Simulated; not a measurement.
# One elementary step

Start structure (CH5BCl2O, closed shell), relaxed at PBE0-D4/def2-TZVP:

```xyz
10
angstrom
B -0.2330 0.0608 -0.4262
C 1.1157 0.6658 0.1028
Cl -0.0850 -1.1309 -1.8189
Cl -1.6156 1.2535 -0.6447
H -0.9535 -1.8033 0.3690
O -0.8517 -0.9305 0.7807
H 1.5508 1.3184 -0.6578
H 0.9633 1.2660 1.0036
H 1.8484 -0.1144 0.3252
H -1.7394 -0.5852 0.9663
```

The step: CH₃BCl₂ ([CH3][B]([Cl])[Cl]) + H₂O → BHCl₂O ([OH][B]([Cl])[Cl]) + CH₄; bonds formed: C2–H5; dative contacts that become bonds: B1–O6; bonds broken: B1–C2, H5–O6. Computed with an electronic-structure code (basis: def2-TZVPP and def2-QZVPP); correlated methods freeze the cores. Extrapolation: Hartree–Fock as exp(−7.88 √X), correlation as X^−2.97. Energies below are by CCSD(T) at an estimated basis limit (MP2 extrapolated from triple and quadruple zeta, plus CCSD(T) − MP2 in triple zeta).

(1) What are the electronic barrier and the energy of the step, from the start structure to the end structure? (Judge from chemistry; the value comes from the calculation.)

T1 diagnostic: at most 0.011.

## Answers

(1) Computed: Barrier 36.10 kcal/mol; step energy -21.57 kcal/mol (downhill); reverse barrier, their difference, 57.67 kcal/mol. Barrier and step energy count from the start structure, the reverse barrier from the end structure.

The saddle point: One imaginary mode of 1353i cm⁻¹.
```
 pair  start (Å)  saddle (Å)  end (Å)
B1–O6       1.68        1.53     1.34
C2–H5       3.23        1.37     1.09
B1–C2       1.57        1.78     3.58
H5–O6       0.97        1.26     3.00
```

Zero-point energy (harmonic, PBE0-D4): ZPE is 43.67 kcal/mol at the start and 40.60 kcal/mol at the saddle, so the barrier goes from 36.10 to 33.03 kcal/mol.

The step is the kind of ligand exchange by which a precursor binds to a hydroxyl group, or is hydrolysed, in atomic layer deposition of oxides.

Labels in which every atom is bracketed show which atoms are joined, not bond orders.

For scale, one of the runs: CCSD(T)/def2-TZVPP, 247 basis functions, launched by `dft run in.yaml --threads 4 --pin off --events-out ev --progress --plain --max-ram 9574MiB`. Time: 3.4 min of wall clock on 4 CPU threads of an Intel Xeon; the host was shared. Peak host memory: 5.1 GiB.
